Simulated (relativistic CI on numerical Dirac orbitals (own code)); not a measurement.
Calculated levels, Cm⁵⁰⁺

These numbers are calculated, not measured: Dirac-Coulomb-Breit CI, orbitals from a KLI potential per configuration, model QED, unscaled Slater integrals (own radial code, finite nucleus).

CI space (outside the closed core [Ar] 3d10): 4s²4p⁶4d¹⁰, 4s²4p⁶4d⁹4f, 4s²4p⁵4d¹⁰4f, 4s4p⁶4d¹⁰4f, 4s²4p⁶4d⁹5s, 4s²4p⁶4d⁹5p, 4s²4p⁶4d⁹5d, 4s²4p⁵4d¹⁰5s, 4s²4p⁶4d⁹5f, 4s²4p⁵4d¹⁰5p, 4s²4p⁶4d⁹5g, 4s²4p⁶4d⁹6s, 4s²4p⁵4d¹⁰5d, 4s4p⁶4d¹⁰5s, 4s²4p⁶4d⁹6p, 4s²4p⁵4d¹⁰5f, 4s²4p⁶4d⁹6d, 4p⁶4d¹⁰4f², 4p⁶4d⁹4f³, 4p⁵4d¹⁰4f³, 4p⁶4d⁹4f²5s, 4p⁶4d⁹4f²5p, 4p⁶4d⁹4f²5d. Double excitations out of closed p, d and f shells are left out; levels of such configurations are missing from the list, as are those of other unlisted configurations, and high levels can miss mixing partners. These lack a partner that the ground configuration has and come out too high: 4s²4p⁵4d¹⁰5s, 4s²4p⁶4d⁹5f, 4s²4p⁵4d¹⁰5p, 4s²4p⁶4d⁹5g, 4s²4p⁶4d⁹6s.

| No. | Configuration | Term | J | E (10³ cm⁻¹) | % | Next component (%) |
| --- | --- | --- | --- | --- | --- | --- |
| 1 | 4s²4p⁶4d¹⁰ | ¹S | 0 | 0.0 | 100 |  |
| 2 | 4s²4p⁶4d⁹4f | ³P° | 0 | 2404.0 | 100 |  |
| 3 | 4s²4p⁶4d⁹4f | ³P° | 1 | 2444.1 | 73 | 27 ³D° |
| 4 | 4s²4p⁶4d⁹4f | ³H° | 5 | 2487.4 | 55 | 41 ¹H° |
| 5 | 4s²4p⁶4d⁹4f | ³D° | 2 | 2497.6 | 53 | 25 ³F° |
| 6 | 4s²4p⁶4d⁹4f | ³F° | 3 | 2530.3 | 56 | 18 ³D° |
| 7 | 4s²4p⁶4d⁹4f | ³G° | 4 | 2537.6 | 50 | 25 ¹G° |
| 8 | 4s²4p⁶4d⁹4f | ³H° | 6 | 2624.5 | 100 |  |
| 9 | 4s²4p⁶4d⁹4f | ¹D° | 2 | 2637.2 | 51 | 32 ³P° |
| 10 | 4s²4p⁶4d⁹4f | ³F° | 4 | 2685.0 | 66 | 31 ¹G° |
| 11 | 4s²4p⁶4d⁹4f | ³G° | 5 | 2705.8 | 81 | 17 ¹H° |
| 12 | 4s²4p⁶4d⁹4f | ³D° | 3 | 2714.5 | 47 | 43 ¹F° |
| 13 | 4s²4p⁶4d⁹4f | ³D° | 1 | 2796.2 | 64 | 25 ³P° |
| 14 | 4s²4p⁶4d⁹4f | ³H° | 4 | 3020.6 | 82 | 15 ¹G° |
| 15 | 4s²4p⁶4d⁹4f | ³F° | 2 | 3046.1 | 48 | 41 ¹D° |
| 16 | 4s²4p⁶4d⁹4f | ³G° | 3 | 3107.6 | 69 | 26 ¹F° |
| 17 | 4s²4p⁶4d⁹4f | ³D° | 2 | 3162.5 | 43 | 41 ³P° |
| 18 | 4s²4p⁶4d⁹4f | ³H° | 5 | 3198.7 | 44 | 41 ¹H° |
| 19 | 4s²4p⁶4d⁹4f | ³F° | 3 | 3233.9 | 40 | 35 ³D° |
| 20 | 4s²4p⁶4d⁹4f | ³G° | 4 | 3245.7 | 47 | 29 ¹G° |
| 21 | 4s²4p⁶4d⁹4f | ¹P° | 1 | 3443.0 | 89 | 8 ³D° |
| 22 | 4s²4p⁵4d¹⁰4f | ³D | 1 | 5266.4 | 100 |  |
| 23 | 4s²4p⁵4d¹⁰4f | ³G | 4 | 5323.8 | 55 | 41 ¹G |
| 24 | 4s²4p⁵4d¹⁰4f | ³D | 2 | 5326.1 | 62 | 37 ³F |
| 25 | 4s²4p⁵4d¹⁰4f | ³F | 3 | 5361.1 | 52 | 23 ³G |
| 26 | 4s²4p⁵4d¹⁰4f | ³G | 5 | 5458.1 | 100 |  |
| 27 | 4s²4p⁵4d¹⁰4f | ¹F | 3 | 5496.1 | 45 | 41 ³D |
| 28 | 4s²4p⁵4d¹⁰4f | ³F | 4 | 5536.0 | 70 | 25 ¹G |
| 29 | 4s²4p⁵4d¹⁰4f | ¹D | 2 | 5553.6 | 64 | 18 ³F |
| 30 | 4s²4p⁶4d⁹5s | ³D | 3 | 6889.2 | 100 |  |
| 31 | 4s²4p⁶4d⁹5s | ¹D | 2 | 6902.7 | 58 | 42 ³D |
| 32 | 4s²4p⁶4d⁹5s | ³D | 1 | 7438.3 | 100 |  |
| 33 | 4s²4p⁶4d⁹5s | ³D | 2 | 7447.5 | 58 | 42 ¹D |
| 34 | 4s²4p⁶4d⁹5p | ³P° | 2 | 7549.2 | 51 | 34 ³D° |
| 35 | 4s²4p⁶4d⁹5p | ³F° | 3 | 7558.3 | 45 | 33 ¹F° |
| 36 | 4s²4p⁶4d⁹5p | ³F° | 2 | 8100.3 | 76 | 18 ¹D° |
| 37 | 4s²4p⁶4d⁹5p | ³D° | 1 | 8123.1 | 49 | 32 ¹P° |
| 38 | 4s²4p⁵4d¹⁰4f | ³G | 3 | 8133.8 | 72 | 20 ¹F |
| 39 | 4s²4p⁵4d¹⁰4f | ³F | 2 | 8207.8 | 44 | 35 ¹D |
| 40 | 4s²4p⁵4d¹⁰4f | ³D | 3 | 8296.2 | 52 | 31 ³F |
| 41 | 4s²4p⁵4d¹⁰4f | ³G | 4 | 8317.3 | 40 | 34 ¹G |
| 42 | 4s²4p⁶4d⁹5p | ³F° | 4 | 8687.4 | 100 |  |
| 43 | 4s²4p⁶4d⁹5p | ¹D° | 2 | 8698.4 | 48 | 39 ³P° |
| 44 | 4s²4p⁶4d⁹5p | ¹P° | 1 | 8701.2 | 59 | 33 ³P° |
| 45 | 4s²4p⁶4d⁹5p | ³D° | 3 | 8723.3 | 72 | 27 ¹F° |
| 46 | 4s²4p⁶4d⁹5p | ³P° | 0 | 9213.2 | 100 |  |
| 47 | 4s²4p⁶4d⁹5p | ³P° | 1 | 9244.1 | 48 | 44 ³D° |
| 48 | 4s²4p⁶4d⁹5p | ³F° | 3 | 9247.0 | 53 | 40 ¹F° |
| 49 | 4s²4p⁶4d⁹5p | ³D° | 2 | 9265.2 | 53 | 21 ¹D° |
| 50 | 4s4p⁶4d¹⁰4f | ³F° | 2 | 9595.8 | 100 |  |
| 51 | 4s4p⁶4d¹⁰4f | ³F° | 3 | 9617.9 | 75 | 25 ¹F° |
| 52 | 4s²4p⁶4d⁹5d | ³P | 1 | 9659.6 | 45 | 41 ³S |
| 53 | 4s²4p⁶4d⁹5d | ³G | 4 | 9699.9 | 51 | 41 ¹G |
| 54 | 4s²4p⁶4d⁹5d | ³D | 2 | 9705.3 | 50 | 28 ³P |
| 55 | 4s²4p⁵4d¹⁰5s | ³P° | 2 | 9721.2 | 99 | 1 4s²4p⁶4d⁹5p ³P° |
| 56 | 4s²4p⁶4d⁹5d | ³F | 3 | 9724.7 | 49 | 22 ¹F |
| 57 | 4s²4p⁵4d¹⁰5s | ¹P° | 1 | 9742.1 | 66 | 33 ³P° |
| 58 | 4s4p⁶4d¹⁰4f | ³F° | 4 | 9756.4 | 100 |  |
| 59 | 4s4p⁶4d¹⁰4f | ¹F° | 3 | 9803.4 | 75 | 25 ³F° |
| 60 | 4s²4p⁶4d⁹5d | ¹P | 1 | 9905.5 | 56 | 24 ³S |
| 61 | 4s²4p⁶4d⁹5d | ³G | 5 | 9918.6 | 100 |  |
| 62 | 4s²4p⁶4d⁹5d | ³D | 3 | 9942.7 | 61 | 36 ¹F |
| 63 | 4s²4p⁶4d⁹5d | ¹D | 2 | 9945.6 | 48 | 43 ³P |
| 64 | 4s²4p⁶4d⁹5d | ³F | 4 | 9955.1 | 81 | 19 ¹G |
| 65 | 4s²4p⁶4d⁹5d | ³P | 0 | 10041.8 | 81 | 19 ¹S |
| 66 | 4s²4p⁶4d⁹5d | ³D | 1 | 10242.2 | 52 | 38 ¹P |
| 67 | 4s²4p⁶4d⁹5d | ³G | 3 | 10247.4 | 82 | 17 ¹F |
| 68 | 4s²4p⁶4d⁹5d | ³F | 2 | 10276.6 | 65 | 27 ¹D |
| 69 | 4s²4p⁵4d¹⁰5p | ³P | 1 | 10387.6 | 43 | 28 ³S |
| 70 | 4s²4p⁵4d¹⁰5p | ³D | 2 | 10394.0 | 47 | 31 ¹D |

Energies count from the lowest computed level; ° marks odd parity.

The mean weight of the leading LS term, summed over parents, in these 70 levels is 66 %, and that of the leading jj configuration (from the same eigenvectors) 98 %, so jj coupling describes them better and the LS labels are nominal.

At this charge energies of transitions that change n are usually good to better than 1 %, and those within a shell (Δn = 0) to a few per cent.

LS names give the leading component of a level, which can be under half, so a name can repeat, a term be missing and a line seem to break the LS rules.

Time and hardware: the calculation behind this needed 3.3 s (wall time) on one thread of Intel Xeon 6975P-C (Granite Rapids). The host was shared, so the time is rough.
